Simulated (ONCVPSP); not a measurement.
## Before and after: ONCV potential for U (Z = 92)

| Item | Value |
| --- | --- |
| Element | uranium |
| Generator | ONCVPSP 4.0.1 |
| Type | optimised norm-conserving Vanderbilt (ONCV) |
| Functional | PBE |
| Relativity | fully relativistic |
| Frozen core | [Xe] 4f14 5d10 |
| Valence charge | 14 |
| Reference configuration | 5f3 6s2 6p6 6d1 7s2 |
| Partial waves | 6s+7s: rc 2.75 bohr, ncon 4, nbas 8, qcut 4.8 1/bohr, 2 projectors; 6p: rc 2.85 bohr, ncon 4, nbas 8, qcut 4.6 1/bohr, 2 projectors, debl 2.8 Ha; 6d: rc 3.95 bohr, ncon 3, nbas 8, qcut 3.4 1/bohr, 2 projectors, debl 1.3 Ha; 5f: rc 1.80 bohr, ncon 4, nbas 8, qcut 10.2 1/bohr, 1 projector |
| Local potential | polynomial inside 1.55 bohr (lpopt 5, dvloc0 0 Ha) |
| Core correction | Teter function, fcfact 2.5, rcfact 1 |

Open shells are filled in proportion to 2j + 1.

Change: p: rc 2.76.

Cutoffs: the cutoffs (Ha) at which the residual kinetic energy of the hardest occupied pseudo-wave falls to 1 and 0.1 mHa per electron; they do not see the model core or the augmentation charge, which bear on the density cutoff. Errors are all-electron minus pseudo energies relative to the spin-unpolarised reference configuration.

Problem. How do hardness, ghosts and transferability respond?

Solution. The potential gets neither clearly harder nor softer (38 Ha and 43 Ha → 38 Ha and 43 Ha); both files keep a bound ghost (s); the errors of the 3 common tests hardly move.

| quantity | base | changed |
| --- | --- | --- |
| cutoff, loose | 38 Ha | 38 Ha |
| cutoff, tight | 43 Ha | 43 Ha |
| loose cutoff by channel | s 6.9 Ha, p 6.2 Ha, d 3.9 Ha, f 38 Ha | s 6.9 Ha, p 6.1 Ha, d 3.9 Ha, f 38 Ha |
| bound ghosts | s | s |
| GHOST(+) flags under 300 eV | d5/2 at 18.1 eV, d3/2 at 52.9 eV, p3/2 at 81.9 eV, p1/2 at 104.9 eV | d5/2 at 18.1 eV, d3/2 at 52.9 eV, p3/2 at 84.3 eV, p1/2 at 108.9 eV |
| tests with a reliable result | 3 of 4 | 3 of 4 |
| error for 5f3 6s2 6p6 6d1 7s1, meV [ΔE 6.72 eV] | -1.1 | -1.1 |
| error for 5f3 6s2 6p6 6d1 7s0, meV [ΔE 18.76 eV] | -7.1 | -7.3 |
| error for 5f3 6s2 6p6 6d0 7s2, meV [ΔE 5.40 eV] | +6.1 | +6.1 |
| s: phases at 2.79 bohr within 0.05 rad from the reference energy up to (Ha; the scan ends near 5) | 3.3 | 3.3 |
| d5/2: phases at 4.02 bohr within 0.05 rad from the reference energy up to (Ha; the scan ends near 5) | 0.6 | 0.6 |
| d3/2: phases at 4.02 bohr within 0.05 rad from the reference energy up to (Ha; the scan ends near 5) | 1.8 | 1.8 |
| f7/2: phases at 1.82 bohr within 0.05 rad from the reference energy up to (Ha; the scan ends near 5) | 1.9 | 1.9 |
| f5/2: phases at 1.82 bohr within 0.05 rad from the reference energy up to (Ha; the scan ends near 5) | 1.8 | 1.8 |
| rms error of d²Exc/dni dnj with the model core, mHa | 5.70 | 5.70 |

 A true bound ghost makes a file unfit for plane-wave use even where its test errors are small: the radial tests pick states by their node count and pass the ghost by.

The phases are scanned on a grid, which can step over a narrow ghost, so a range of agreement may be shorter than given.

Of two timed runs behind this, the shorter took 16 s of wall time and the longer 17 s, on one thread (processor not recorded).
